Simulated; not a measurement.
System: technetium atom, Tc (charge 0, sextet).

Parts of the frozen-core correlation energy in def2-SVP (unnamed code hartree). Frozen orbitals: 4; correlated occupied orbitals by spin: 6 and 1; virtual: 21 and 26.

| term | value |
|---|---|
| reference (HF) | -80.09132 |
| MP2 opposite-spin | (withheld) |
| MP2 same-spin | -0.05109 |
| CCSD correlation | -0.09805 |
| (T) | -0.00214 |
| CCSDT minus CCSD(T) | (withheld) |
| CCSDT(Q) minus CCSD(T) | -0.00059 |
| T1 diagnostic | 0.021 |
| largest doubles amplitude | (withheld) |
| <S^2> of the reference | 8.791 |

Some entries are withheld; supply them.


- MP2 opposite-spin, value: -0.03357
- CCSDT minus CCSD(T), value: -0.00046
- largest doubles amplitude, value: 0.096
